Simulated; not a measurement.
Results of a calculation; reference values are marked as such.
Exchange energies: the exact (Fock) value of the Kohn-Sham orbitals and density-functional approximations, as 100 (|E| - |E exact|)/|E exact|, negative where the magnitude is too small. Species: Am2+ [Rn] 5f7; Cl16+ 1s1; Mg+ [Ne] 3s1. Level of theory: non-relativistic Kohn-Sham, exchange-only B88, spin-polarised, spherical densities, point nucleus (a radial shooting solver on a logarithmic mesh with Libxc functionals). Every spin shell is full or empty, so the densities are truly spherical. Functionals are evaluated on that one density, not self-consistently.

functional           Am2+     Cl16+       Mg+
exact (hartree)  -454.522  -5.30778  -15.8112
LDA                 -3.52    -14.22     -8.56
RPBE                -0.23     -0.39     +0.26
PW91                +0.04     -1.78     -0.02
B86b                -0.01     -1.13     +0.24
APBE                +0.21     -0.54     +0.79
revTPSS             -0.89     +0.01     -0.17
SCAN                +0.02     +0.01     +0.38
r2SCAN              -0.22     +0.01     +0.17
MS2                 -0.67     +0.01     +0.33

Run times: 3 timed runs behind this took 0.03 to 0.23 s of wall time each, on one thread (processor not recorded).
